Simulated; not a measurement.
Rn2+, configuration [Hg] 6p4. Calculated with a radial shooting solver on a logarithmic mesh with Libxc functionals: Dirac Kohn-Sham, Slater X-alpha with alpha = 0.607, spin-unpolarised, spherical densities, finite nucleus; open shells fill j = l - 1/2 first; Fermi nuclear charge, rms radius 5.6915 fm.

Spin-orbit splittings of the eigenvalues, e(l+1/2) - e(l-1/2), with zeta = 2 splitting/(2l+1) and mean radii in bohr:

\begin{tabular}{lrrrrr}
shell & occ. & splitting (eV) & zeta (eV) & <r> j=l-1/2 & <r> j=l+1/2 \\ \hline
2p & 6 & 2742 & 1828 & 0.05108 & 0.06050 \\
3p & 6 & 619.6 & 413.0 & 0.1535 & 0.1706 \\
3d & 10 & 129.7 & 51.89 & 0.1477 & 0.1528 \\
4p & 6 & 155.8 & 103.9 & 0.3569 & 0.3925 \\
4d & 10 & 28.99 & 11.60 & 0.3934 & 0.4045 \\
4f & 14 & 6.982 & 1.995 & 0.4058 & 0.4117 \\
5p & 6 & 32.75 & 21.83 & 0.8129 & 0.8983 \\
5d & 10 & 4.399 & 1.760 & 1.062 & 1.097 \\
6p & 4 & 4.223 & 2.815 & 2.111 & 2.370 \\
\end{tabular}

The calculation behind this needed 0.16 s on one thread (processor not recorded).
